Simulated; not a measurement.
The seaborgium ion Sg4+, configuration [Rn] 5f14 6d2.

Method: scalar-relativistic Kohn-Sham, PBE, spin-polarised, spherical densities, point nucleus; open shells are filled with parallel spins first (spin-orbit coupling, left out, can overturn this in heavy ions); computed with a radial shooting solver on a logarithmic mesh with Libxc functionals.

Energy parts (eV):
| part | energy |
|---|---|
| total | -1102907.55 |
| kinetic | 1412429.27 |
| electron-nucleus | -2893831.99 |
| Hartree | 395204.89 |
| exchange-correlation | -16709.71 |

Orbitals (lengths in bohr, moments of r in powers of bohr):
\begin{tabular}{lrrr}
orbital & occ. & eigenvalue (eV) & <r^4> \\ \hline
1s up & 1 & -166576.1 & 8.657e-08 \\
1s down & 1 & -166576.2 & 8.657e-08 \\
2s up & 1 & -33052.87 & 0.00001096 \\
2s down & 1 & -33052.82 & 0.00001096 \\
2p up & 3 & -25639.05 & 0.00001217 \\
2p down & 3 & -25638.99 & 0.00001217 \\
3s up & 1 & -8739.959 & 0.0003880 \\
3s down & 1 & -8739.945 & 0.0003880 \\
3p up & 3 & -6747.597 & 0.0005381 \\
3p down & 3 & -6747.583 & 0.0005381 \\
3d up & 5 & -5419.663 & 0.0004272 \\
3d down & 5 & -5419.628 & 0.0004272 \\
4s up & 1 & -2440.902 & 0.007362 \\
4s down & 1 & -2440.860 & 0.007362 \\
4p up & 3 & -1795.989 & 0.01138 \\
4p down & 3 & -1795.951 & 0.01138 \\
4d up & 5 & -1289.902 & 0.01388 \\
4d down & 5 & -1289.856 & 0.01388 \\
4f up & 7 & -798.5177 & 0.01323 \\
4f down & 7 & -798.4753 & 0.01323 \\
5s up & 1 & -623.0815 & 0.1126 \\
5s down & 1 & -622.9760 & 0.1127 \\
5p up & 3 & -412.8651 & 0.2007 \\
5p down & 3 & -412.7784 & 0.2007 \\
5d up & 5 & -234.1342 & 0.3661 \\
5d down & 5 & -234.0504 & 0.3652 \\
5f up & 7 & -70.6047 & 1.386 \\
5f down & 7 & -70.3129 & 1.341 \\
6s up & 1 & -132.2631 & 2.356 \\
6s down & 1 & -131.6719 & 2.315 \\
6p up & 3 & -80.8974 & 6.000 \\
6p down & 3 & -79.7085 & 5.876 \\
6d up & 2 & -40.9034 & 24.46 \\
6d down & 0 & -39.2410 & 24.54 \\
6f up & 0 & -17.5971 & 278.3 \\
7s up & 0 & -40.1756 & 58.73 \\
7s down & 0 & -38.6244 & 58.96 \\
7p up & 0 & -28.6532 & 148.0 \\
\end{tabular}

The highest occupied level is 6d up at -40.903 eV. For comparison, the ionisation energy in NIST's Atomic Spectra Database is 47.2 eV (semi-empirical). In exact Kohn-Sham theory the highest level is minus the ionisation energy, but local and semilocal functionals leave it too shallow, through self-interaction and a potential that decays too fast; potentials with the right tail come closer. The density falls to 0.001 e/bohr^3 at r = 3.36 bohr. Spin moment in Bohr magnetons: 2.

Run time: the run behind this took 0.41 s on one thread (processor not recorded).
